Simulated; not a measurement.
Species: Nb3+. Configuration: [Ar] 3d10 4s2 4p5 4d2 4f1 (not the ground configuration). All-electron calculation, scalar-relativistic Kohn-Sham, SCAN, spin-polarised, spherical densities, finite nucleus; open shells are filled with parallel spins first (spin-orbit coupling, left out, can overturn this in heavy ions); meta-GGA in the generalised Kohn-Sham scheme; Fermi nuclear charge, rms radius 4.324 fm. Program: a radial shooting solver on a logarithmic mesh with Libxc functionals.

Local quantities along the radius. ELF = 1/(1 + alpha^2) is the electron localisation function; alpha = (tau - tau_W)/tau_unif compares the Pauli kinetic energy density with that of the uniform gas (summed over spins); 4 pi r^2 rho is in e/bohr; r v_xc is r times the local exchange-correlation potential of spin up (hartree bohr, multiplicative part alone); -r V(r) is the screened charge that the Kohn-Sham potential of spin up presents (atomic units). tau is taken from the large components.

r (bohr),ELF,alpha,4 pi r^2 rho,r v_xc,-r V(r)
0.002541,1.000,0.02227,3.986,-0.1412,40.58
0.003417,0.999,0.02402,6.526,-0.1731,40.42
0.004557,0.999,0.02694,10.30,-0.2125,40.21
0.006127,0.999,0.03198,15.93,-0.2626,39.92
0.008171,0.998,0.04033,23.34,-0.3212,39.55
0.01099,0.997,0.05579,32.64,-0.3908,39.05
0.01465,0.993,0.08517,42.03,-0.4658,38.41
0.0197,0.978,0.1509,49.45,-0.5499,37.58
0.02628,0.915,0.3053,51.70,-0.6573,36.59
0.03533,0.674,0.6961,48.31,-0.6255,35.18
0.04712,0.358,1.338,43.90,-0.7266,33.66
0.06335,0.343,1.384,46.24,-0.7099,31.61
0.08449,0.606,0.8056,56.77,-1.133,29.68
0.1136,0.773,0.5416,63.70,-1.080,26.87
0.1515,0.650,0.7332,54.48,-0.9603,23.85
0.2037,0.299,1.530,40.31,-0.9607,20.68
0.2717,0.430,1.152,41.99,-0.8358,17.24
0.3653,0.750,0.5772,47.85,-1.441,14.45
0.4872,0.733,0.6032,35.07,-1.463,11.69
0.655,0.307,1.502,15.94,-0.8995,8.965
0.8736,0.293,1.554,9.963,-1.147,7.473
1.175,0.751,0.5756,9.117,-1.335,6.176
1.567,0.655,0.7257,5.273,-0.8261,4.732
2.106,0.199,2.009,1.738,-0.6524,4.090
2.809,0.030,5.677,0.5461,-0.6150,3.834
3.777,0.019,7.273,0.2825,-0.5565,3.645
5.037,0.012,9.148,0.1384,-0.5102,3.533
6.773,0.002,20.45,0.03033,-0.3508,3.353
9.033,0.000,97.69,0.002176,-0.1472,3.147

On this mesh the ELF has minima near r = 0.055, 0.24, 0.76 bohr, which separate the shells, and maxima near 0.11 (0.77), 0.42 (0.78), 1.4 (0.76).

The run behind this took 0.2 s (wall time) on one thread of AMD EPYC 7R43. The host was shared, so the time is rough.
